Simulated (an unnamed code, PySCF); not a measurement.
silylmethoxysilane (CH8OSi2), SMILES [SiH3]CO[SiH3].

Coordinates come from a B3LYP-D3(BJ)/def2-SVP optimisation. One conformer was computed; it need not be the lowest.

Vertical ionisation energy (IE) and electron affinity (EA) in eV. Rows of orbital energies are one-electron estimates. Where ΔSCF, EOM or ADC give a negative EA the extra electron is unbound and the value depends on the basis.

| level | IE | EA |
|---|---|---|
| −ε(HOMO), −ε(LUMO), CAM-B3LYP/def2-TZVP (PySCF) | 9.06 | -1.01 |
| −ε(HOMO), −ε(LUMO), PBE/def2-TZVP (PySCF) | 6.28 | 0.85 |
| ΔSCF, CAM-B3LYP/def2-SVPD (unnamed code), final states of multiplicity 2 and 2 | ___ | ___ |
| ΔSCF, PBE/def2-SVPD (unnamed code), final states of multiplicity 2 and 2 | 9.33 | -1.12 |

Question: What belongs in the gaps? (An estimate is asked for; the answer gives what the named calculation found.)

Answer: 
- ΔSCF, CAM-B3LYP/def2-SVPD (unnamed code), final states of multiplicity 2 and 2, IE: 9.84
- ΔSCF, CAM-B3LYP/def2-SVPD (unnamed code), final states of multiplicity 2 and 2, EA: -1.52

Question: What vertical singlet–triplet gap does ΔSCF give with CAM-B3LYP/def2-SVPD (unnamed code) and with PBE/def2-SVPD (unnamed code)? (The exact figures need the calculation; the answer reports its results.)

Answer: 6.40 and 5.52 eV (triplet above singlet where positive).
